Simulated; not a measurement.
Md74+, configuration [Ar] 3d9 (the NIST ground configuration). Calculated with a radial shooting solver on a logarithmic mesh with Libxc functionals: scalar-relativistic Kohn-Sham, r2SCAN, spin-polarised, spherical densities, finite nucleus; open shells are filled with parallel spins first (spin-orbit coupling, left out, can overturn this in heavy ions); meta-GGA in the generalised Kohn-Sham scheme; Fermi nuclear charge, rms radius 5.89 fm (estimated from 0.836 A^(1/3) + 0.57 fm).

Unscreened Slater integrals over Kohn-Sham orbitals (hartree). They are taken over the spin-up orbitals.

\begin{tabular}{lr}
integral & value \\ \hline
F0(3d,3d) & 7.6484 \\
F2(3d,3d) & 3.9383 \\
F4(3d,3d) & 2.5441 \\
F0(3d,3p) & 7.1714 \\
F2(3d,3p) & 3.4466 \\
G1(3d,3p) & 3.7311 \\
G3(3d,3p) & 2.4841 \\
F0(3d,3s) & 7.3366 \\
G2(3d,3s) & 3.1432 \\
F0(3p,3p) & 6.9073 \\
F2(3p,3p) & 3.4310 \\
F0(3p,3s) & 7.0300 \\
G1(3p,3s) & 4.5797 \\
F0(3s,3s) & 7.1760 \\
\end{tabular}

Derived for the open shells (J is the average intra-shell exchange parameter used in DFT+U). 3d: Racah B = F2/49 - 5 F4/441 = 0.05153 hartree, C = 35 F4/441 = 0.2019 hartree, C/B = 3.92, F4/F2 = 0.646, J = (F2 + F4)/14 = 0.4630 hartree.

Run time: the run behind this needed 0.18 s of wall time on one thread (processor not recorded).
